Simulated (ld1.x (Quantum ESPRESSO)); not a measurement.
## Building the PAW potential for Au (PBE, scalar-relativistic).

The input file (ld1.x (Quantum ESPRESSO) 7.5):

```
&input
   title='Au', zed=79., rel=1, dft='PBE', iswitch=3,
   config='[Xe] 4f14 5d10 6s1 6p0',
   nld=3, rlderiv=4.35, eminld=-3.0, emaxld=5.0, deld=0.02
 /
 &inputp
   pseudotype=3, lpaw=.true., tm=.true., lloc=-2, rcloc=3.40,
   nlcc=.true., new_core_ps=.true.,
   which_augfun='GAUSS', rmatch_augfun=1.50,
   file_pseudopw='Au.UPF', file_wfcaegen='ae.wfc', file_wfcncgen='nc.wfc', file_beta='beta', file_chi='chi', file_wfcusgen='us.wfc'
 /
6
6S  1  0   1.00   0.00  2.00  2.15  0.0
6S  1  0   0.00   0.45  2.00  2.15  0.0
6P  2  1   0.00   0.00  2.95  4.00  0.0
6P  2  1   0.00   2.40  2.95  4.00  0.0
5D  3  2  10.00   0.00  1.95  2.55  0.0
5D  3  2   0.00   1.00  1.95  2.55  0.0
 &test
   configts(1)='5d10 6s1 6p0'
 /
```

Command:

```bash
ld1.x < Au.in > Au.out
```

The program printed (shortened: banner, matrices, multipoles, cross overlaps and the repeated all-electron block are left out):

```
Program LD1 v.7.5
     --------------------------- All-electron run ----------------------------

     Au
     scalar relativistic calculation

     atomic number is 79.00
     dft =PBE   lsd =0 sic =0 latt =0  beta=0.20 tr2=1.0E-14
     Exchange-correlation= PBE
                           (   1   4   3   4   0   0   0)
     mesh =1279 r(mesh) = 100.03820 a.u. xmin = -7.00 dx = 0.01250
     1 Ry =  13.60569312 eV, c = 137.03599908

     n l     nl                  e(Ry)          e(Ha)          e(eV)
     1 0     1S 1( 2.00)     -5937.8510     -2968.9255    -80788.5789
     2 0     2S 1( 2.00)     -1047.6448      -523.8224    -14253.9334
     2 1     2P 1( 6.00)      -905.5357      -452.7678    -12320.4405
     3 0     3S 1( 2.00)      -247.2699      -123.6349     -3364.2783
     3 1     3P 1( 6.00)      -206.0597      -103.0298     -2803.5848
     4 0     4S 1( 2.00)       -53.6700       -26.8350      -730.2170
     4 1     4P 1( 6.00)       -40.1602       -20.0801      -546.4072
     3 2     3D 1(10.00)      -162.0868       -81.0434     -2205.3027
     5 0     5S 1( 2.00)        -7.9649        -3.9825      -108.3683
     5 1     5P 1( 6.00)        -4.3939        -2.1969       -59.7817
     4 2     4D 1(10.00)       -23.9531       -11.9765      -325.8979
     4 3     4F 1(14.00)        -5.9624        -2.9812       -81.1221
     5 2     5D 1(10.00)        -0.5054        -0.2527        -6.8769
     6 0     6S 1( 1.00)        -0.4235        -0.2117        -5.7619
     6 1     6P 1( 0.00)        -0.0566        -0.0283        -0.7702

     final scf error:  3.7E-15 reached in  36 iterations

     Etot =  -38023.750736 Ry,  -19011.875368 Ha, -517339.483893 eV

     Ekin =   42555.914499 Ry,   21277.957249 Ha,  579002.713236 eV
     Encl =  -94627.523971 Ry,  -47313.761986 Ha,-1287473.052139 eV
     Eh   =   14772.435361 Ry,    7386.217681 Ha,  200989.222207 eV
     Exc  =    -724.576625 Ry,    -362.288312 Ha,   -9858.367198 eV

     normalization and overlap integrals

     s(1S/1S) =  1.000000  <r> =   0.0169  <r2> =    0.0004  r(max) =   0.0104
     s(2S/2S) =  1.000000  <r> =   0.0711  <r2> =    0.0060  r(max) =   0.0604
     s(2P/2P) =  1.000000  <r> =   0.0642  <r2> =    0.0050  r(max) =   0.0501
     s(3S/3S) =  1.000000  <r> =   0.1838  <r2> =    0.0386  r(max) =   0.1704
     s(3P/3P) =  1.000000  <r> =   0.1851  <r2> =    0.0397  r(max) =   0.1683
     s(4S/4S) =  1.000000  <r> =   0.4070  <r2> =    0.1869  r(max) =   0.3841
     s(4P/4P) =  1.000000  <r> =   0.4335  <r2> =    0.2136  r(max) =   0.4038
     s(3D/3D) =  1.000000  <r> =   0.1677  <r2> =    0.0329  r(max) =   0.1378
     s(5S/5S) =  1.000000  <r> =   0.9270  <r2> =    0.9644  r(max) =   0.8441
     s(5P/5P) =  1.000000  <r> =   1.0731  <r2> =    1.3040  r(max) =   0.9565
     s(4D/4D) =  1.000000  <r> =   0.4584  <r2> =    0.2428  r(max) =   0.4088
     s(4F/4F) =  1.000000  <r> =   0.4987  <r2> =    0.3015  r(max) =   0.3746
     s(5D/5D) =  1.000000  <r> =   1.6193  <r2> =    3.1846  r(max) =   1.2129
     s(6S/6S) =  1.000000  <r> =   2.8675  <r2> =    9.5123  r(max) =   2.3234
     s(6P/6P) =  1.000000  <r> =   5.0740  <r2> =   31.4105  r(max) =   3.6439

     ------------------------ End of All-electron run ------------------------

     --------------------- Generating PAW atomic setup --------------------

      Generating local potential from pseudized AE potential:
      Matching radius rcloc =   3.4000
      Enforcing V''(0)=0 (lloc=-2)

      Local pseudo, rcloc= 3.423 Estimated cut-off energy=     2.79 Ry

      Computing core charge for nlcc:

       r > 1.02 : true rho core
      Core charge pseudized with two Bessel functions
      Integrated core pseudo-charge :  19.42
      Wfc-us  6S rcutus= 2.129  Estimated cut-off energy=     9.48 Ry
      Wfc-us  6S rcutus= 2.129  Estimated cut-off energy=    10.63 Ry
      Wfc-us  6P rcutus= 3.977  Estimated cut-off energy=     4.78 Ry
      Wfc-us  6P rcutus= 3.977  Estimated cut-off energy=     5.24 Ry
      Wfc-us  5D rcutus= 2.536  Estimated cut-off energy=    18.50 Ry
      Wfc-us  5D rcutus= 2.536  Estimated cut-off energy=    33.45 Ry

     Required augmentation: GAUSS   radius:    1.500000
     Message from routine us2paw:
     GAUSS augmentation functions are ususally harder than BESSEL; use BESSEL instead unless you have discontinuity in local potential

     Estimated PAW energy = -774.904614 Ryd

     ------------------- End of pseudopotential generation -------------------

     Computing logarithmic derivative in   4.36807
     Computing logarithmic derivative in   4.36807
     Computing the partial wave expansion
     R is outside the sphere for l=    0 j= 0.00
     R is outside the sphere for l=    0 j= 0.00
     R is outside the sphere for l=    1 j= 0.00
     R is outside the sphere for l=    1 j= 0.00
     R is outside the sphere for l=    2 j= 0.00
     R is outside the sphere for l=    2 j= 0.00

     ---------------------- Testing the pseudopotential ----------------------

     Au
     scalar relativistic calculation

     atomic number is 79.00   valence charge is 11.00
     dft = SLA  PW   PBX  PBC   lsd =0 sic =0 latt =0  beta=0.20 tr2=1.0E-14
     mesh =1279 r(mesh) = 100.03820 xmin = -7.00 dx = 0.01250

     n l     nl             e AE (Ry)        e PS (Ry)    De AE-PS (Ry)
     3 2     5D   1(10.00)       -0.50544       -0.50544        0.00000
     1 0     6S   1( 1.00)       -0.42349       -0.42349        0.00000
     2 1     6P   1( 0.00)       -0.05661       -0.05661        0.00000

     eps = 1.9E-15  iter =  3

     Etot =  -38023.750736 Ry,  -19011.875368 Ha, -517339.483893 eV
     Etotps =  -774.904616 Ry,    -387.452308 Ha,  -10543.114409 eV

     Ekin =     161.673904 Ry,      80.836952 Ha,    2199.685526 eV
     Encl =    -276.369532 Ry,    -138.184766 Ha,   -3760.199035 eV
     Ehrt =      64.367636 Ry,      32.183818 Ha,     875.766298 eV
     Ecxc =    -724.576625 Ry,    -362.288312 Ha,   -9858.367197 eV
     (Ecc =     -45.374293 Ry,     -22.687146 Ha,    -617.348703 eV)

     ---------------------- End of pseudopotential test ----------------------
```

Generation and configuration tests took about 3 s on one core of a shared server CPU.

Transferability test of the new file with ld1.x, input:

```
&input
   title='Au', zed=79., rel=1, dft='PBE', iswitch=2,
   config='[Xe] 4f14 5d10 6s1 6p0'
 /
 &test
   file_pseudo='Au.UPF', nconf=8,
   configts(1)='5d10 6s1 6p0',
   configts(2)='5d10 6s0 6p0',
   configts(3)='5d9 6s0 6p0',
   configts(4)='5d8 6s0 6p0',
   configts(5)='5d10 6s0.5 6p0',
   configts(6)='5d9 6s1 6p0',
   configts(7)='5d7 6s0 6p0',
   configts(8)='5d10 6s0 6p1'
 /
```

```bash
ld1.x < Au.test.in > Au.test.out
```

Pseudopotential blocks of its output, shortened (energy terms left out; the distinct warnings before each block abridged to one line each):

```
     ---------------------- Testing the pseudopotential ----------------------

     n l     nl             e AE (Ry)        e PS (Ry)    De AE-PS (Ry)
     3 2     5D   1(10.00)       -0.50544       -0.50544        0.00000
     1 0     6S   1( 1.00)       -0.42349       -0.42349        0.00000
     2 1     6P   1( 0.00)       -0.05661       -0.05661        0.00000

     eps = 1.9E-15  iter =  3

     Etot =  -38023.750736 Ry,  -19011.875368 Ha, -517339.483893 eV
     Etotps =  -774.904616 Ry,    -387.452308 Ha,  -10543.114409 eV

     ---------------------- End of pseudopotential test ----------------------

          ---------------------- Testing the pseudopotential ----------------------

     n l     nl             e AE (Ry)        e PS (Ry)    De AE-PS (Ry)
     3 2     5D   1(10.00)       -1.12658       -1.12627       -0.00031
     1 0     6S   1( 0.00)       -0.97100       -0.97139        0.00038
     2 1     6P   1( 0.00)       -0.49333       -0.49362        0.00029

     eps = 6.4E-15  iter =  7

     Etot =  -38023.059216 Ry,  -19011.529608 Ha, -517330.075284 eV
     Etotps =  -774.212637 Ry,    -387.106319 Ha,  -10533.699553 eV
     dEtot_ae =       0.691520 Ry
     dEtot_ps =       0.691979 Ry,   Delta E=      -0.000459 Ry

     ---------------------- End of pseudopotential test ----------------------

          BEWARE! Errors in PS-KS equations
     Warning: n=1, l=0 expected 0 nodes, found 2
     Warning: n=2, l=1 expected 0 nodes, found 4
     Warning: n=3, l=2 expected 0 nodes, found 1
     ---------------------- Testing the pseudopotential ----------------------

     n l     nl             e AE (Ry)        e PS (Ry)    De AE-PS (Ry)
     3 2     5D   1( 9.00)       -2.00902       -2.00902        0.00000
     1 0     6S   1( 0.00)       -1.67262       -1.67262        0.00000
     2 1     6P   1( 0.00)       -1.07406       -1.07406        0.00000

     eps = 4.9E-30  iter =  3

     Etot =  -38021.500442 Ry,  -19010.750221 Ha, -517308.867094 eV
     Etotps =  -724.910356 Ry,    -362.455178 Ha,   -9862.907852 eV
     dEtot_ae =       2.250293 Ry
     dEtot_ps =      49.994260 Ry,   Delta E=     -47.743967 Ry

     ---------------------- End of pseudopotential test ----------------------

          BEWARE! Errors in PS-KS equations
     ---------------------- Testing the pseudopotential ----------------------

     n l     nl             e AE (Ry)        e PS (Ry)    De AE-PS (Ry)
     3 2     5D   1( 8.00)       -2.98610       -2.98610        0.00000
     1 0     6S   1( 0.00)       -2.44533       -2.44533        0.00000
     2 1     6P   1( 0.00)       -1.73688       -1.73688        0.00000

     eps = 1.5E-29  iter =  3

     Etot =  -38019.010518 Ry,  -19009.505259 Ha, -517274.989951 eV
     Etotps =  -730.718005 Ry,    -365.359002 Ha,   -9941.924934 eV
     dEtot_ae =       4.740217 Ry
     dEtot_ps =      44.186611 Ry,   Delta E=     -39.446394 Ry

     ---------------------- End of pseudopotential test ----------------------

          ---------------------- Testing the pseudopotential ----------------------

     n l     nl             e AE (Ry)        e PS (Ry)    De AE-PS (Ry)
     3 2     5D   1(10.00)       -0.80563       -0.80544       -0.00019
     1 0     6S   1( 0.50)       -0.68907       -0.68927        0.00020
     2 1     6P   1( 0.00)       -0.26240       -0.26251        0.00011

     eps = 3.1E-15  iter = 12

     Etot =  -38023.473458 Ry,  -19011.736729 Ha, -517335.711335 eV
     Etotps =  -774.627184 Ry,    -387.313592 Ha,  -10539.339754 eV
     dEtot_ae =       0.277278 Ry
     dEtot_ps =       0.277432 Ry,   Delta E=      -0.000154 Ry

     ---------------------- End of pseudopotential test ----------------------
```

The test run then stopped with an error in new_paw_hamiltonian: “negative rho”.
